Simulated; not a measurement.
The structure below was handed to an optimiser as a first guess. FH5O2Si2 (intended: SMILES O[SiH2][Si@H](O)F), torsions set: O1-Si2-Si3-F5 = -60 deg, H6-O1-Si2-Si3 = 180 deg, Si2-Si3-O4-H10 = 0 deg.

```xyz
10

O     -0.4058     1.2234     1.5500
Si     0.5764     0.8037     0.2067
Si     0.0198    -1.2349    -0.5186
O     -1.6279    -1.2446    -0.9990
F      0.2541    -2.3554     0.7198
H     -0.1008     2.1291     1.8095
H      1.9912     0.8113     0.6081
H      0.3688     1.7773    -0.8752
H      0.8668    -1.5898    -1.6667
H     -1.9426    -0.3201    -0.8345
```
Charge 0, spin multiplicity 1.

**Question.** Does this structure survive relaxation with PBE0/def2-TZVP, restricted, and what comes out?

**Answer.** After 23 energy evaluations the energy has fallen by 13.5 kcal/mol and the intended bonds are there. The end point (C1): minimum. The set torsions now read -100, 178, -26°.

Final geometry:
Distances (Å): O1–Si2 1.663, O1–H6 0.958, Si2–Si3 2.352, Si2–H7 1.490, Si2–H8 1.492, Si3–O4 1.635, Si3–F5 1.602, Si3–H9 1.480, O4–H10 0.961; angles (°): Si2–O1–H6 118.6, O1–Si2–Si3 100.2, O1–Si2–H7 111.3, O1–Si2–H8 111.1, Si3–Si2–H7 114.3, Si3–Si2–H8 112.7, H7–Si2–H8 107.2, Si2–Si3–O4 106.1, Si2–Si3–F5 108.9, Si2–Si3–H9 117.6, O4–Si3–F5 110.9, O4–Si3–H9 107.4, F5–Si3–H9 106.0, Si3–O4–H10 115.6.

Bonds are judged by distance (1.2 times the sum of covalent radii, 1.32 for bridging hydrogen, 1.5 where pieces are held stiffly; atoms across a flat four-ring of two O, N, S or halogen bridges, and doubly bridged s-block atoms, are not joined).
